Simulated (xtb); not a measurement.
H₇Si₃, charge +1, singlet, at a GFN2-xTB geometry (a state made from the parent by changing its charge); GFN2-xTB with ALPB(toluene) (xtb).

The xtb input:
```
$ xtb mol.xyz --gfn 2 --chrg 1 --alpb toluene --json

# file mol.xyz
10

Si     1.99021143     0.48810223    -0.27569413
Si     0.02973324    -0.83196335    -0.18771791
Si    -1.95702212     0.31208490     0.45284327
H      3.42755488     0.24164392    -0.08415758
H      2.00307832     1.91755025    -0.60949375
H      0.09035199    -1.37894484    -1.55796462
H      0.50634798    -1.92392707     0.68489403
H     -3.04730110    -0.65603819     0.44410341
H     -2.15722693     1.38834973    -0.51630882
H     -1.70372071     0.85623309     1.78689012
```

### Question
Write the output that xtb gives for this input, abridged.

### Answer

```
   ID    Z sym.   atoms
    1   14 Si     1-3
    2    1 H      4-10

           -------------------------------------------------
          |                Calculation Setup                |
           -------------------------------------------------

           -------------------------------------------------
          |                 G F N 2 - x T B                 |
           -------------------------------------------------

      * Solvation model:               ALPB
        Solvent                        toluene
        Parameter file                 internal GFN2-xTB/ALPB
        Dielectric constant                7.0000E+00
        Reference state                gsolv [1 M gas/solution]
        Free energy shift                  2.2081E-03 Eh       1.3856E+00 kcal/mol
        Temperature                        2.9815E+02 K
        Density                            8.6700E-01 kg/L
        Solvent mass                       7.8110E+01 g/mol
        Interaction kernel             P16
        Born radius scaling (c1)           1.7172E+00
        Born radii integrator          GBOBC
        Born offset                        0.0000E+00 a0       0.0000E+00 AA
        H-bond correction              false
        Ion screening                  false
        Surface tension                    1.0000E-05 Eh       1.5569E+01 dyn/cm
        Grid points                               230 per atom

          ...................................................
          :                      SETUP                      :
          :.................................................:
          :  # basis functions                  37          :
          :  # atomic orbitals                  34          :
          :  # shells                           16          :
          :  # electrons                        18          :
          :  max. iterations                   250          :
          :  Hamiltonian                  GFN2-xTB          :
          :  restarted?                      false          :
          :  GBSA solvation                   true          :
          :  PC potential                    false          :
          :  electronic temp.          300.0000000     K    :
          :  accuracy                    1.0000000          :
          :  -> integral cutoff          0.2500000E+02      :
          :  -> integral neglect         0.1000000E-07      :
          :  -> SCF convergence          0.1000000E-05 Eh   :
          :  -> wf. convergence          0.1000000E-03 e    :
          :  Broyden damping             0.4000000          :
          :  net charge                          1          :
          :  unpaired electrons                  0          :
          ...................................................

 iter      E             dE          RMSdq      gap      omega  full diag
   1     -8.3421160 -0.834212E+01  0.115E+01    2.38       0.0  T
   2     -8.4300582 -0.879422E-01  0.890E+00    1.70       1.0  T
   3     -8.4318164 -0.175819E-02  0.280E+00    1.78       1.0  T
   4     -8.4336101 -0.179374E-02  0.927E-01    1.81       1.0  T
   5     -8.4342900 -0.679831E-03  0.268E-01    1.96       1.0  T
   6     -8.4343376 -0.476108E-04  0.200E-01    1.93       1.0  T
   7     -8.4343919 -0.543674E-04  0.759E-02    1.97       1.0  T
   8     -8.4343928 -0.867975E-06  0.412E-02    1.96       1.0  T
   9     -8.4343936 -0.837522E-06  0.285E-02    1.95       1.1  T
  10     -8.4343950 -0.131766E-05  0.184E-02    1.97       1.7  T
  11     -8.4343953 -0.350927E-06  0.770E-03    1.96       4.1  T
  12     -8.4343954 -0.921329E-07  0.109E-03    1.96      29.1  T
  13     -8.4343954 -0.660224E-09  0.326E-04    1.96      96.9  T
  14     -8.4343954 -0.629079E-10  0.274E-04    1.96     115.3  T

   *** convergence criteria satisfied after 14 iterations ***

         :::::::::::::::::::::::::::::::::::::::::::::::::::::
         ::                     SUMMARY                     ::
[...]
         :: total energy              -8.362810344441 Eh    ::
[...]
         7        2.0000           -0.4680164             -12.7354
         8        2.0000           -0.4551180             -12.3844
         9        2.0000           -0.4239684             -11.5368 (HOMO)
        10                         -0.3518827              -9.5752 (LUMO)
        11                         -0.3014630              -8.2032
        12                         -0.2713799              -7.3846
        13                         -0.2586312              -7.0377
        14                         -0.2437387              -6.6325
        15                         -0.2274649              -6.1896
        16                         -0.2187488              -5.9525
        17                         -0.2127243              -5.7885
        18                         -0.1995368              -5.4297
        19                         -0.1800227              -4.8987
        20                         -0.1696473              -4.6163
       ...                                ...                  ...
        34                          0.8836285              24.0448
      -------------------------------------------------------------
                  HL-Gap            0.0720857 Eh            1.9616 eV
             Fermi-level           -0.3879255 Eh          -10.5560 eV

     #   Z          covCN         q      C6AA      α(0)
     1  14 Si       2.756     0.469   176.008    29.133
     2  14 Si       3.667     0.348   101.209    19.280
     3  14 Si       3.672     0.398    99.890    19.151
     4   1 H        0.916     0.059     2.209     2.325
     5   1 H        0.917     0.026     2.642     2.542
     6   1 H        0.914    -0.046     4.009     3.132
     7   1 H        0.914    -0.037     3.786     3.043
     8   1 H        0.920    -0.069     4.584     3.348
     9   1 H        0.919    -0.071     4.652     3.373
    10   1 H        0.918    -0.077     4.822     3.434

 Mol. C6AA /au·bohr⁶  :       2168.291842
 Mol. C8AA /au·bohr⁸  :     107231.402934
 Mol. α(0) /au        :         88.762582

Wiberg/Mayer (AO) data.
largest (>0.10) Wiberg bond orders for each atom

 ---------------------------------------------------------------------------
     #   Z sym  total        # sym  WBO       # sym  WBO       # sym  WBO
 ---------------------------------------------------------------------------
     1  14 Si   2.971 --     5 H    0.923     2 Si   0.914     4 H    0.912
     2  14 Si   3.607 --     1 Si   0.914     6 H    0.872     7 H    0.866
                             3 Si   0.770
     3  14 Si   3.624 --     9 H    0.895    10 H    0.895     8 H    0.893
                             2 Si   0.770
     4   1 H    0.992 --     1 Si   0.912
     5   1 H    0.999 --     1 Si   0.923
     6   1 H    0.998 --     2 Si   0.872
     7   1 H    0.999 --     2 Si   0.866
     8   1 H    0.995 --     3 Si   0.893
     9   1 H    0.995 --     3 Si   0.895
    10   1 H    0.994 --     3 Si   0.895
 ---------------------------------------------------------------------------

Topologies differ in total number of bonds
Writing topology from bond orders to xtbtopo.mol

molecular dipole:
                 x           y           z       tot (Debye)
 q only:        1.685       0.271      -0.226
   full:        1.125       0.295      -0.107       2.970
molecular quadrupole (traceless):
                xx          xy          yy          xz          yz          zz
 q only:       11.043       3.124      -4.685      -2.244      -0.442      -6.358
  q+dip:       13.192       3.390      -5.514      -2.407      -0.962      -7.678
   full:       10.942       2.536      -6.252      -2.612       0.066      -4.690

           -------------------------------------------------
          | TOTAL ENERGY               -8.362810344441 Eh   |
          | GRADIENT NORM               0.003775978703 Eh/α |
          | HOMO-LUMO GAP               1.961551132381 eV   |
           -------------------------------------------------

normal termination of xtb
```
